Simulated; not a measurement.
Geometry (Å), basis def2-QZVPPD:
```xyz
3

Hg     0.00000     0.00000     0.00000
I      0.00000     0.00000    -2.61159
I      0.00000     0.00000     2.61159
```

Output of a run of the program:

```
WARN dft: RAYON_NUM_THREADS=1 ignored (pool sized by the plan → 1); use --threads N
Functional definition: HF
integrals: 0.26 GiB planned
1686 factors; their error is unknown
mean field: 1.47 GiB planned
mean field evaluation 1: about -20287.4466 eV, gradient 1.3e1 eV
mean field evaluation 2: about -20288.2542 eV, gradient 1.0e1 eV
mean field evaluation 4: about -20288.6411 eV, gradient 7.9e-1 eV
mean field evaluation 8: about -20288.6531 eV, gradient 5.1e-2 eV
mean field evaluation 16: about -20288.9410 eV, gradient 2.2e-4 eV
mean field evaluation 32: about -20287.4466 eV, gradient 1.3e1 eV
mean field evaluation 64: about -20288.8517 eV, gradient 1.2e1 eV
mean field evaluation 96: about -20287.4462 eV, gradient 1.3e1 eV
mean field -20289.53364654 eV, -745.6266087704 hartree, gradient 6.3e-5 eV, S^2 0.762443; 3 other end points of the search recorded, 0 dependent functions left out
reference -20289.53364654 eV, -745.6266087704 hartree; 35, 34 occupied and 235, 236 virtual orbitals, 1686 factors
Total energy: -20289.53364654 eV, -745.6266087704 hartree
```

Task: Write an input that produces this run.

Result: Several could match; the one computed here: 
```yaml
crystal:
  periodic: [false, false, false]
  atoms:
    - {symbol: Hg, position_ang: [0.00000000, 0.00000000, 0.00000000]}
    - {symbol: I, position_ang: [-0.00000000, -0.00000000, -2.61159500]}
    - {symbol: I, position_ang: [0.00000000, 0.00000000, 2.61159500]}
basis:
  gaussian:
    orbitals: def2-QZVPPD.json
hamiltonian:
  xc: hf
total_charge: 1
magnetization: {spin_polarized: true, initial_magnetization: 1}
``` A basis named .json is the Basis Set Exchange file of that set.

Keys are those of the program.
